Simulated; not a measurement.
`C[Se][SnH3]` + `C[O][AlH2]` → `[SeH][SnH3]` + `CC[O][AlH2]`  (redistribution)

Isolated molecules relaxed with PBE0-D4/def2-TZVP; ΔE leaves out vibrations. CBS: MP2 limit from def2 TZ/QZ plus the TZ coupled-cluster correction, frozen cores. Functionals use def2-TZVPP. Elements past krypton have def2 core potentials. For Se, Sn outer-core shells are correlated without core-valence functions, which leaves a few kJ/mol of doubt a bond. Scalar relativity is left out up to krypton. One conformer a species, not always the lowest.

Task: Is it downhill or uphill in electronic energy at CCSD(T)/CBS, and by how much? (Best estimate.)

Result: the program gave: Downhill: ΔE = -0.23 eV.

Task: What do these levels give: LDA (SPW92), B97M-V, ωB97X-V, BLYP, r2SCANh, r2SCAN0, CAM-B3LYP, LC-ωPBE, RPA@PBE/def2-TZVPP, CCSD(T)/def2-SVP, MP2/def2-TZVPP, MP2/CBS(def2)? (Estimate.)

Result: the program gave: LDA (SPW92) -0.33, B97M-V -0.28, ωB97X-V -0.25, BLYP -0.21, r2SCANh -0.26, r2SCAN0 -0.27, CAM-B3LYP -0.28, LC-ωPBE -0.28, RPA@PBE/def2-TZVPP -0.22, CCSD(T)/def2-SVP -0.41, MP2/def2-TZVPP -0.20, MP2/CBS(def2) -0.19 eV.

Largest T1 diagnostic among the species: 0.012.

At CCSD(T), def2-SVP lies −0.18 eV from the extrapolated value and def2-TZVPP −0.01 eV. Leaving LDA and LC-ωPBE aside and taking each functional with its dispersion term where it has one, the values, not all of them listed here, spread over 0.09 eV, from B97M-V to BLYP-D4. LDA lies −0.10 eV from PBE without D4. From BLYP to BHLYP (50 % exact exchange), in def2-TZVPP and without D4, ΔE moves by −0.06 eV.

Wall-clock times of runs on species here (6 to 11 atoms): BLYP-D4/def2-TZVPP single point (4 runs), 0.7 to 3.1 s each; CCSD(T)/def2-SVP single point (4 runs), 0.55 to 6 s each; B97M-V/def2-TZVPP single point (4 runs), 3 to 15 s each; PBE0-D4/def2-TZVP vibrational analysis (4 runs), 27 s to 3.3 min each. They ran on 2 to 4 threads of Arm Neoverse V1 or Arm Neoverse V2 (where recorded). Some hosts were shared with other jobs. The program was a development build.
